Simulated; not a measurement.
`C=C(F)[SiH2]S` + H₂O → `O[SiH2]S` + `C=CF`  (formal hydrolysis of the Si–C bond)

Gas-phase electronic energies from the program, PBE0-D4/def2-TZVP geometries. CBS: MP2 limit from def2 TZ/QZ plus the TZ coupled-cluster correction, frozen cores. This one scheme is used for every species. Functionals use def2-TZVPP. B3LYP here is the variant with VWN-RPA as its local correlation; programs differ in this. HSE06 is defined as in plane-wave codes. Each species was taken in one conformer, which may not be the lowest.

```csv
level,ΔE (kcal/mol),difference from CCSD(T)/CBS
LDA (SPW92),-23.7,0.3
PBE-D4,-22.4,1.6
revPBE-D4,-21.5,2.5
BLYP-D4,-23.7,0.3
r2SCAN-D4,-25.0,-1.0
B97M-V,-25.9,-1.9
PBE0-D4,-23.3,0.7
r2SCANh-D4,-25.1,-1.1
r2SCAN0-D4,-25.4,-1.4
HSE06-D4,-23.3,0.7
BHLYP-D4,-26.1,-2.1
CAM-B3LYP-D4,-25.9,-1.9
ωB97X-V,-24.9,-0.9
B2PLYP,-26.1,-2.1
PBE-QIDH,-25.0,-1.0
PBE,-23.5,0.5
revPBE,-23.5,0.5
r2SCAN,-25.3,-1.3
B3LYP,-26.4,-2.4
r2SCANh,-25.5,-1.5
r2SCAN0,-25.8,-1.8
HSE06,-24.3,-0.3
BHLYP,-27.7,-3.7
CAM-B3LYP,-27.0,-3.0
LC-ωPBE,-25.1,-1.1
RPA@PBE/def2-TZVPP,-24.1,-0.1
HF/def2-SVP,-27.3,-3.3
MP2/def2-SVP,-24.5,-0.5
CCSD/def2-SVP,-24.5,-0.5
CCSD(T)/def2-SVP,-23.8,0.2
HF/def2-TZVPP,-29.5,-5.5
MP2/def2-TZVPP,-24.9,-0.9
SCS-MP2/def2-TZVPP,-25.7,-1.7
CCSD/def2-TZVPP,-25.4,-1.4
HF/def2-QZVPP,-29.6,-5.6
MP2/def2-QZVPP,-24.6,-0.6
SCS-MP2/def2-QZVPP,-25.4,-1.4
HF/CBS(def2),-29.7,-5.7
MP2/CBS(def2),-24.2,-0.2
CCSD/CBS(def2),-24.7,-0.7
CCSD(T)/CBS,-24.0,0
```

What do rigid-rotor, harmonic-oscillator terms from PBE0-D4/def2-TZVP frequencies (298.15 K, 1 bar) make of the CCSD(T)/CBS value? (Estimate.)

The calculation gave: ΔZPE = +1.5 kcal/mol, ΔH = -23.4 kcal/mol, ΔS = 8 J/(mol·K), ΔG = -24.0 kcal/mol.

Largest T1 diagnostic among the species: 0.012.

From PBE to PBE0 (25 % exact exchange), in def2-TZVPP and without D4, ΔE moves by −0.9 kcal/mol. In def2-TZVPP, CCSD(T) changes the Hartree–Fock value by +4.9 kcal/mol (the triples alone add +0.8 kcal/mol) and MP2 changes it by +4.6 kcal/mol.

CCSD(T)/CBS has its own doubt, a few kJ/mol and more with outer-core shells, so smaller differences from it don't rank the levels.

Wall times of runs on species here (3 to 10 atoms): revPBE-D4/def2-TZVPP single point (4 runs), 0.2 to 3.2 s each on 2 to 4 threads; BHLYP-D4/def2-TZVPP single point (4 runs), 0.25 to 5.5 s each on 2 to 4 threads; CCSD(T)/def2-QZVPP single point, 1.4 s on 2 threads; r2SCAN0-D4/def2-TZVPP single point (4 runs), 0.4 to 8.5 s each on 2 to 4 threads; B97M-V/def2-TZVPP single point (4 runs), 0.55 to 12 s each on 2 to 4 threads; PBE0-D4/def2-TZVP vibrational analysis (4 runs), 0.8 s to 1.9 min each on 2 to 4 threads. They ran on AMD EPYC 7571 or AMD EPYC 9R45 (where recorded). Some hosts were shared, so the times are rough. The program was a development build.
